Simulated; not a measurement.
Cost and result up the ladder for cis-TiMe2(acac)2 (C12H20O4Ti) (37 atoms). The state is a singlet with charge 0. Geometry: PBE-D4/def2-SVP.

Cartesian coordinates in Å:
```
Ti -0.5055 -0.8342 0.9274
C -0.1601 -0.0787 2.8606
H -1.0206 -0.4278 3.4715
H -0.0861 1.0237 2.9066
H 0.7811 -0.5400 3.2302
C -1.6237 -2.5399 1.3914
H -2.6239 -2.2669 1.7888
H -1.0817 -3.1476 2.1481
H -1.7525 -3.1536 0.4728
O 0.8182 0.9543 0.4649
C 1.9753 0.9508 -0.0251
C 2.6216 2.2875 -0.3331
C 2.7357 -0.2446 -0.2836
C 2.3038 -1.5199 0.0675
C 3.1616 -2.7380 -0.1514
O 1.1444 -1.7566 0.6135
H 3.2040 2.2566 -1.2752
H 1.8449 3.0723 -0.3880
H 3.3289 2.5533 0.4814
H 3.7367 -0.1397 -0.7244
H 4.1386 -2.4934 -0.6062
H 2.6213 -3.4561 -0.8025
H 3.3255 -3.2535 0.8174
O -2.0335 0.4627 0.8951
C -2.4378 1.3247 0.0351
C -3.4525 2.3222 0.5328
C -2.0131 1.3322 -1.3101
C -1.1987 0.3012 -1.8263
C -0.9424 0.1838 -3.3083
O -0.6634 -0.6002 -1.0904
H -3.8097 3.0040 -0.2603
H -4.3140 1.7813 0.9747
H -3.0000 2.9170 1.3530
H -2.4311 2.0795 -1.9968
H -1.3872 1.0143 -3.8865
H -1.3557 -0.7778 -3.6772
H 0.1516 0.1470 -3.4876
```

The program on 2 threads of AMD EPYC 7R13 on a shared host and a share (18 GiB) of an NVIDIA H100 80GB HBM3. Times are rough, and most runs start from the orbitals of an earlier one. No level here is sound enough to serve as a yardstick. Binding counts from free atoms at the same level (Ti triplet, C triplet, H doublet, O triplet; other spins of the atoms weren't run), without zero-point energy or a counterpoise term.

Correlated methods freeze 21 core orbitals; core or outer-core shells of Ti are correlated, in sets that lack core-valence functions. The rows differ in basis, and correlated rows in double-zeta sets carry the largest basis error. Single mean-field runs in def2-TZVP are fitted with def2-universal-jkfit.

Correlated methods converge slowly with the basis, most of all in double-zeta sets.

```json
{"level": "MP2/def2-SVP", "functions": "355", "wall time": "3.6 s", "binding energy per atom (eV)": "4.38", "remarks": "test for broken spin undecided"}
{"level": "PBE0-D4/def2-TZVP", "functions": "661", "wall time": "4.7 s", "binding energy per atom (eV)": "4.52", "remarks": "–"}
{"level": "PBE-D4/def2-SVP", "functions": "355", "wall time": "6 s", "binding energy per atom (eV)": "4.71", "remarks": "–"}
{"level": "PBE0-D4/def2-SVP", "functions": "355", "wall time": "6.5 s", "binding energy per atom (eV)": "4.58", "remarks": "–"}
{"level": "CAM-B3LYP-D4/def2-TZVP", "functions": "661", "wall time": "8 s", "binding energy per atom (eV)": "4.50", "remarks": "–"}
```
